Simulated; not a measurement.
Consider the cleavage of the Ga–Si bond: `[CH3][Ga]([CH3])[SiH3]` + `CN(C)N` → `CN(C)[NH][Ga]([CH3])[CH3]` + SiH₄.

Program: an electronic-structure code. Geometries: PBE0-D4/def2-TZVP. ΔE: electronic, gas phase. CCSD(T)/CBS adds triple-zeta CCSD(T) − MP2 to the extrapolated MP2 energy (def2 sets, frozen cores). This one scheme is used for every species. Functionals use def2-TZVPP. B3LYP here is the variant with VWN-RPA as its local correlation; programs differ in this. For Ga outer-core shells are correlated without core-valence functions, which leaves a few kJ/mol of doubt a bond. Scalar relativity is left out up to krypton. One conformer a species, not always the lowest.

`[CH3][Ga]([CH3])[SiH3]`:

```xyz
13

C    -0.459    1.522    1.323
Ga    0.002    0.185   -0.055
C     0.883    0.735   -1.734
Si   -0.442   -2.162    0.371
H    -1.507    1.420    1.620
H     0.140    1.349    2.222
H    -0.287    2.545    0.985
H     1.966    0.614   -1.621
H     0.577    0.115   -2.579
H     0.691    1.784   -1.970
H    -1.620   -2.377    1.261
H     0.731   -2.785    1.055
H    -0.677   -2.945   -0.876
```

`CN(C)N`:

```xyz
12

C    -0.364   -0.305   -1.284
N    -0.503    0.067    0.103
C     0.371   -0.702    0.958
N    -0.299    1.457    0.229
H    -0.603   -1.363   -1.403
H     0.660   -0.139   -1.667
H    -1.055    0.287   -1.883
H     1.440   -0.531    0.729
H     0.197   -0.433    2.002
H     0.165   -1.768    0.841
H    -0.712    1.759    1.102
H     0.702    1.670    0.272
```

`CN(C)[NH][Ga]([CH3])[CH3]`:

Cartesian coordinates in Å:
```
C -1.903 1.559 0.041
N -1.324 0.261 0.299
C -2.329 -0.778 0.309
N -0.312 -0.031 -0.623
Ga 1.441 -0.272 -0.140
C 2.664 -0.674 -1.627
C 1.843 -0.095 1.770
H -1.122 2.319 0.091
H -2.378 1.617 -0.956
H -2.662 1.783 0.794
H -1.861 -1.731 0.555
H -2.833 -0.882 -0.670
H -3.088 -0.552 1.061
H -0.652 -0.085 -1.582
H 2.141 -0.690 -2.585
H 3.142 -1.646 -1.481
H 3.461 0.072 -1.684
H 2.516 0.747 1.948
H 2.336 -0.991 2.155
H 0.919 0.070 2.324
```

SiH₄:

Cartesian coordinates in Å:
```
Si 0.000 0.000 0.000
H -1.225 0.722 0.426
H 0.908 -0.162 1.163
H 0.689 0.777 -1.061
H -0.372 -1.337 -0.528
```

| level | ΔE (kJ/mol) |
| --- | --- |
| PBE-D4 | -27.8 |
| B3LYP-D4 | -41.3 |
| ωB97M-V | -39.2 |
| r2SCAN | -34.3 |
| B3LYP | -34.3 |
| MP2/def2-TZVPP | -53.5 |
| SCS-MP2/def2-TZVPP | -52.5 |
| MP2/CBS(def2) | -52.6 |

Task: What does CCSD(T)/CBS give? (Best estimate.)

Result: Computed: -44.7 kJ/mol. The listed levels differ from it by 16.9, 3.4, 5.5, 10.4, 10.4, -8.8, -7.8, -7.9 kJ/mol.

Largest T1 diagnostic among the species: 0.012.

In def2-TZVPP, CCSD(T) changes the Hartree–Fock value by −6.2 kJ/mol (the triples alone add −1.9 kJ/mol) and MP2 changes it by −14.1 kJ/mol. The D4 term adds −7.0 kJ/mol with B3LYP and −4.3 kJ/mol with PBE0; it sums over pairs of atoms, weighted by their polarisabilities, and B3LYP, whose exchange is more repulsive, gets the larger term.

CCSD(T)/CBS has its own doubt, a few kJ/mol and more with outer-core shells, so smaller differences from it don't rank the levels.

Wall times of runs on species here (5 to 20 atoms): PBE0-D4/def2-TZVPP single point (4 runs), 0.45 to 4.6 s each on 2 to 4 threads, plus one NVIDIA H100 GPU for one of the runs; PBE-D4/def2-TZVPP single point (4 runs), 0.6 to 3.5 s each on 2 to 4 threads, plus one NVIDIA H100 GPU for one of the runs; B97M-V/def2-TZVPP single point (3 runs), 2 to 13 s each on 2 to 4 threads, plus one NVIDIA H100 GPU for one of the runs; wB97M-V/def2-TZVPP single point (4 runs), 2.2 to 18 s each on 2 to 4 threads, plus one NVIDIA H100 GPU for one of the runs; PBE0-D4/def2-TZVP relaxation (4 runs), 2 s to 3.4 min each on 2 to 4 threads, plus one NVIDIA H100 GPU for 2 of the runs; PBE0-D4/def2-TZVP vibrational analysis (2 runs), 9 s to 3.9 min each on 2 to 4 threads. They ran on AMD EPYC 7R13 or Arm Neoverse V1 (where recorded). Some hosts and some GPUs were shared with other jobs. The program was a development build.
